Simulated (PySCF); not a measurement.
Work out the structure from these simulated measurements.

Formula: C3H12AsIn.

| Item | Value |
| --- | --- |
| Polarisability | 114.8 au [PBE0/def2-SVPD] |
| Dipole | 2.52 D [PBE0/def2-SVPD] |
| Triplet | lowest triplet excitation (Tamm–Dancoff): 5.26 eV [TDA PBE0/def2-SVPD] |
| NMR, other nuclei | isotropic shieldings of nuclei other than C and H, by class: 1843 (1 As) ppm [GIAO KT2/pcSseg-1 (def2-TZVP on In)] |
| 13C NMR | chemical shifts (computed TMS as zero) by class: -6.8 (3 C) ppm [GIAO KT2/pcSseg-1 (def2-TZVP on In)] |
| UV, first state | lowest singlet excitation: 5.46 eV (227 nm, f = 0.008 summed over 2 states within 0.01 eV) [TDDFT PBE0/def2-SVPD] |
| 1H NMR | chemical shifts (computed TMS as zero) by class: 2.90 (3 H), -0.10 (9 H) ppm [GIAO KT2/pcSseg-1 (def2-TZVP on In)] |
| Rotational structure | rotational constants A, B, C: 2.105, 0.808, 0.807 GHz [PBE0-D3(BJ)/def2-SVP] |

The electronic properties come from PySCF, for the isolated species, density fitting. Levels stand in brackets. Geometry: PBE0-D3(BJ)/def2-SVP; no solvent, vibrations or thermal averaging. Atoms past krypton carry effective core potentials; spin–orbit coupling is left out. NMR classes are plain means over equivalent atoms (diastereotopic ones count apart unless rotation or inversion swaps them), as if these changed places fast.

Task: What is the compound? Reason from the data.

Result: 3 carbons fall into 1 class: carbon bonded to In and 3 H (-6.8 ppm, 3 C). Hydrogen classes from least to most shielded: 3 H on an arsenic bonded to In and 3 H (2.90 ppm), 9 H on 3 like atoms (carbon bonded to In and 3 H) (-0.10 ppm). The other shieldings belong to: 1843 ppm, arsenic bonded to In and 3 H. By its constants the optimised geometry is a nearly prolate symmetric top. Structure: In(AsH3)Me3 (`[CH3][In]([CH3])([CH3])<-[AsH3]`). Computed isomers that give other values at the same levels: `[H][In]([H])([H])<-[As](C)(C)C` (13C chemical shifts (computed TMS as zero) by class: 14.3 (3 C) ppm). The assignments are read from this structure; whether some other isomer fits the data as well wasn't checked. NMR values of atoms bound to As and In lack the spin–orbit term that these neighbours bring.

Wall times with 17 atoms in the input: KT2/pcSseg-1 In:def2-TZVP NMR shielding (2 runs), 34 to 48 s each; TDDFT PBE0/def2-SVPD, 42 s; PBE0-D3(BJ)/def2-SVP geometry optimisation, 82 s. They ran on one thread of Arm Neoverse V1 or Intel Xeon 6975P-C. Each time covers all that its run computed. The hosts were shared with other jobs.
